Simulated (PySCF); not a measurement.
From one molecule to another.

First species: C5H8OSi.
SMILES: `c1c(cco1)C[SiH3]`

Second species: PdCp(SMe)(PH3), C6H11PPdS (singlet state).
Geometry (PBE0-D3(BJ)/def2-SVP, Å), atoms numbered from 1 in this order:
```xyz
20
C6H11PPdS angstrom
Pd    -0.1930   -0.4061   -0.0594
C      1.1794   -0.3432    1.7434
C      0.4043   -1.5348    1.9291
C     -0.9381   -1.1368    2.0307
C     -0.9864    0.3127    2.0157
C      0.3268    0.7983    1.9048
H      2.2600   -0.3121    1.6060
H      0.7835   -2.5548    1.9173
H     -1.7981   -1.7940    2.1557
H     -1.8893    0.9121    2.1285
H      0.6367    1.8414    1.8797
S      1.3078   -0.4175   -1.8306
C      1.5784    1.3539   -2.1147
H      0.6476    1.8768   -2.3859
H      2.2832    1.4485   -2.9557
H      2.0162    1.8459   -1.2343
P     -1.6151   -0.4604   -1.7591
H     -3.0240   -0.4281   -1.5296
H     -1.5730   -1.5745   -2.6310
H     -1.5445    0.5868   -2.7113
```

Levels: CAM-B3LYP/def2-SVPD for HOMO energy, LUMO energy, HOMO–LUMO gap and static isotropic polarisability; TDDFT CAM-B3LYP/def2-SVPD for lowest singlet excitation; TDA CAM-B3LYP/def2-SVPD for lowest triplet excitation (Tamm–Dancoff). Geometries: PBE0-D3(BJ)/def2-SVP. Each species is one conformer at its optimised geometry, gas phase (atoms past krypton carry core potentials, spin–orbit coupling is left out); the electronic structure was computed with PySCF and density fitting.

Dipoles, sizes and rotational constants follow the conformer. The torsions of the flexible species, by atom-mapped SMILES:
- `[SiH3:1][CH2:2][c:3]1[cH:4][cH:5][o:6][cH:7]1`: Si1–C2–C3–C4 74°

Problem. Which has the higher static isotropic polarisability?

Solution. The second: 156.3 au against 86.9 au, a difference of 69.4 au.

Problem. Which of the two has the higher HOMO–LUMO gap, and by how much?

Solution. The first: 8.93 eV against 5.97 eV, a difference of 2.96 eV.

Problem. Which has the higher HOMO energy?

Solution. The second: -6.88 eV against -7.79 eV, a difference of 0.91 eV.

Problem. Which has the higher S1 energy?

Solution. The first: 6.09 eV against 2.24 eV, a difference of 3.85 eV.

Problem. Which has the higher LUMO energy?

Solution. The first: 1.14 eV against -0.91 eV, a difference of 2.05 eV.

Problem. Which of the two has the higher T1 energy, and by how much?

Solution. The first: 3.98 eV against 1.85 eV, a difference of 2.13 eV.

On the first: In wavenumbers S1 is 49100 cm⁻¹ (1 eV = 8065.54 cm⁻¹). S1 lies 2.84 eV below the HOMO–LUMO gap; its leading configuration is HOMO→LUMO+1, weight 0.93.

On the second: The principal polarisabilities are 121.9, 150.3 and 196.8 au; their mean is the isotropic value. S1 lies 3.73 eV below the HOMO–LUMO gap; its leading configuration is HOMO→LUMO, weight 0.84. Atoms past krypton carry effective core potentials; spin–orbit coupling is left out.

Timing: of two timed runs behind this (TDDFT CAM-B3LYP/def2-SVPD; inputs of 15 to 20 atoms), the shorter needed 2.1 min of wall time and the longer 5.6 min, on one thread of Intel Xeon at 2.5 GHz (where recorded). Some hosts were shared, so the times are rough.
